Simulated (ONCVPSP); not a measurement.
# Cutoff test, actinium (Ac), ONCV

ONCVPSP 4.0.1 input, shortened (lines: element, Z, core and valence counts, functional; n l f; lmax; l rc ep ncon nbas qcut; lloc lpopt rc5 dvloc0; l nproj debl; icmod fcfact rcfact), Wu-Cohen, scalar-relativistic:

```
  Ac 89.00   13    4  -118130      upf
    1    0    2.00
    2    0    2.00
    2    1    6.00
    3    0    2.00
    3    1    6.00
    3    2   10.00
    4    0    2.00
    4    1    6.00
    4    2   10.00
    4    3   14.00
    5    0    2.00
    5    1    6.00
    5    2   10.00
    6    0    2.00
    6    1    6.00
    6    2    1.00
    7    0    2.00
    3
    0    2.50    0.00    5    8    3.80
    1    2.10    0.00    4    8    4.70
    2    3.80    0.00    4    8    3.20
    3    3.80    0.16    4    7    3.30
    4    5    1.90    0.00
    0    3    1.00
    1    1    2.60
    2    2    0.90
    3    2    3.00
    1    0.60    0.00
```

In the f channel the program set the typed energies aside and used 0.001, 3.001 Ha.

Task: For each optimised wave give the share of its norm inside rc, the residual kinetic energy above qcut (Ha) and the cutoffs (Ha) for errors of 10, 1, 0.1 and 0.01 mHa per electron.

Result:

| wave | norm inside rc | residual KE | 10 mHa | 1 mHa | 0.1 mHa | 0.01 mHa |
| --- | --- | --- | --- | --- | --- | --- |
| 6s | 0.948 | 2.4e-03 | 5.6 | 12.7 | 25.2 | 29.1 |
| 7s | 0.075 | 1.1e-03 | 4.5 | 7.3 | 17.9 | 29.4 |
| s projector 3 | 0.170 | 5.3e-03 | 6.5 | 12.0 | 24.7 | 32.0 |
| 6p | 0.617 | 4.3e-04 | 7.1 | 10.0 | 27.1 | 46.4 |
| 6d | 0.646 | 1.2e-05 | 2.5 | 3.5 | 4.4 | 5.9 |
| d projector 2 | 0.245 | 1.1e-04 | 3.2 | 4.4 | 5.5 | 7.6 |
| f projector 1 | 0.884 | 7.9e-03 | 5.5 | 12.7 | 59.8 | not reached |
| f projector 2 | 0.207 | 1.9e-02 | 8.4 | 17.5 | 21.0 | 30.8 |

The occupied waves need 13 Ha and 27 Ha for 1 and 0.1 mHa. Note: no bound ghost flagged; GHOST(+) flagged for f at 82.8 eV, s at 180.6 eV. 1 of 4 tests not solved or not reliable.

Cost: the ONCVPSP run behind this took 5.4 s on one thread (processor not recorded).
